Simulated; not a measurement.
A set of 12 reactions (bond dissociation), with CCSD(T)/CBS values in kJ/mol:

```csv
reaction,ΔE
`O[SiH2]C[Si](O)(F)F` → `[CH2][Si](O)(F)F`• + `O[SiH2]`•,412.4
`[F][SnH2][AsH2]` → `[AsH2]`• + `[F][SnH2]`•,262.6
`CO[SiH3]` → H• + `CO[SiH2]`•,410.9
`ClCBr` → `Cl[CH]Br`• + H•,437.5
`[F][Ga]([SH])[Cl]` → F• + `[SH][Ga][Cl]`•,544.7
`[CH3][GeH]([Cl])[I]` → `[CH3][GeH][Cl]`• + I•,334.2
`NB(N)Br` → `N[B]N`• + Br•,475.2
`CN[SiH](S)Cl` → `C[NH]`• + `S[SiH]Cl`•,452.9
`CO[SiH](F)OC` → F• + `CO[SiH]OC`•,705.7
`OBS` → `[BH]S`• + `[OH]`•,628.2
`[OH][Ga]([F])[Br]` → F• + `[OH][Ga][Br]`•,540.0
`ClCI` → `Cl[CH]I`• + H•,436.5
```

Program: an electronic-structure code. Geometries: PBE0-D4/def2-TZVP. ΔE: electronic, gas phase. CBS: MP2 limit from def2 TZ/QZ plus the TZ coupled-cluster correction, frozen cores. This one scheme is used for every species, atoms too. DFT in def2-TZVPP. B3LYP here is the variant with VWN-RPA as its local correlation; programs differ in this. No spin–orbit coupling; open shells (•) take unrestricted orbitals. Spin–orbit coupling would lower the free atoms: a little for F; clearly for Br; strongly for I. Elements past krypton have def2 core potentials. Bonds to As, Br, Ga, Ge, I, Sn are less sure, by a few kJ/mol each and by 10 to 20 or more in all where they break to atoms, as the def2 sets lack core-valence functions. Scalar relativity is left out up to krypton. One conformer a species, not always the lowest.

**Question.** Give the mean, mean absolute and largest difference (level minus CCSD(T)/CBS, kJ/mol) for: PBE-D4, B3LYP-D4, PBE, r2SCAN, B3LYP, MP2/def2-TZVPP, SCS-MP2/def2-TZVPP, CCSD(T)/def2-TZVPP, HF/def2-QZVPP, MP2/def2-QZVPP, SCS-MP2/def2-QZVPP, HF/CBS(def2), MP2/CBS(def2), CCSD/CBS(def2). (An estimate is asked.)

**Answer.** The calculation gave: 
```tsv
level	mean	mean absolute	largest
PBE-D4	-21.2	21.2	-34.8
B3LYP-D4	-25.2	25.2	-35.6
PBE	-26.4	26.4	-46.8
r2SCAN	-29.1	29.1	-45.9
B3LYP	-33.5	33.5	-51.6
MP2/def2-TZVPP	4.8	10.5	19.0
SCS-MP2/def2-TZVPP	-1.7	5.5	-13.6
CCSD(T)/def2-TZVPP	-13.9	13.9	-20.0
HF/def2-QZVPP	-130.3	130.3	-169.3
MP2/def2-QZVPP	12.8	15.3	27.2
SCS-MP2/def2-QZVPP	7.0	7.7	15.1
HF/CBS(def2)	-130.3	130.3	-169.0
MP2/CBS(def2)	18.7	20.3	33.1
CCSD/CBS(def2)	-7.6	7.7	-11.4
```

The largest T1 diagnostic in the set is 0.018, for `[BH]S`• (customary mark 0.045).

CCSD(T)/CBS is a level of theory with its own doubt, and the functionals carry their triple-zeta basis error, so these figures describe this set and don't rank the functionals.

Wall-clock times of runs on species here (2 to 13 atoms): PBE-D4/def2-TZVPP single point (28 runs), 0.61 to 7.5 s each on 2 to 4 threads, plus one NVIDIA H100 GPU for 2 of the runs; B3LYP-D4/def2-TZVPP single point (28 runs), 0.36 to 10 s each on 2 to 4 threads, plus one NVIDIA H100 GPU for 2 of the runs; PBE0-D4/def2-TZVP relaxation (28 runs), 1.4 s to 2.5 min each on 2 to 4 threads, plus one NVIDIA H100 GPU for 3 of the runs; PBE0-D4/def2-TZVP vibrational analysis (24 runs), 2.7 s to 3.2 min each on 2 to 4 threads. They ran on various AMD EPYC, Arm Neoverse and Intel Xeon processors (where recorded). Some hosts and some GPUs were shared with other jobs. The program was a development build.
